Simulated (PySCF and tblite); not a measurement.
C₅H₅NS₂, numbered as in [CH2:1]=[CH:2][c:3]1[s:4][n:5][cH:6][c:7]1[SH:8]. Level: PBE0-D3(BJ)/pcSseg-1//GFN2-xTB, thermal terms from GFN2-xTB, symmetry numbers and mirror pairs counted. Conformers within 2.5 kcal/mol (GFN2-xTB free energy) were kept, 4 at most. GIAO shieldings: PBE0/pcSseg-1. Shifts are against TMS (¹H), TMS (¹³C), NH3 (¹⁵N) at the same level. Codes: tblite and PySCF.

Torsions listed: C1–C2–C3–S4, C3–C7–S8–H8.

```csv
conformer,shape,point group,mirror pair,ΔE(DFT),Δ(G−E) at 298.15 K,δ H2 (ppm)
1,"0°, 180°",Cs,no,0.00,0.00,6.98
2,"-179°, 179°",Cs,no,0.41,0.26,7.09
3,"-1°, 0°",Cs,no,0.77,-0.24,6.70
```

Energies in kcal/mol; the thermal term leaves out symmetry numbers and mirror images.

Task: Work out the weights at 298.15 K and the ¹H shift of H2 under fast exchange.

Result: RT = 0.592 kcal/mol. Each conformer gets RT ln(σ/g), with σ the rotational symmetry number and g = 2 for a mirror pair: 1: σ = 1, g = 1, G = 0.00 + 0.00 + 0.00 = 0.00, 0.00 above the lowest, exp(−ΔG/RT) = 1.000; 2: σ = 1, g = 1, G = 0.41 + 0.26 + 0.00 = 0.67, 0.67 above the lowest, exp(−ΔG/RT) = 0.322; 3: σ = 1, g = 1, G = 0.77 − 0.24 + 0.00 = 0.53, 0.53 above the lowest, exp(−ΔG/RT) = 0.410. The sum is 1.732, so the weights are 57.7, 18.6, 23.6 %. The averaged shift is 6.93 ppm. At 298.15 K the leading conformer alone gives 6.98 ppm and bare DFT energies give 6.97 ppm.

The minima are those of GFN2-xTB; planar forms about aryl–S or allylic bonds may be saddles in DFT. Other tautomers (keto or thione forms) aren't considered and may dominate.


¹⁵N shifts are against a computed isolated NH3 molecule, about 20 ppm from the liquid.

Conformer gaps in pcSseg-1 on xTB geometries can be 2 kcal/mol off for S=O, P=O and other polar bonds.

Run time: the run behind this (13 atoms in its input) took 3.2 min of wall time on one thread of Intel Xeon at 2.5 GHz. The host was shared with other jobs, which can slow a run.
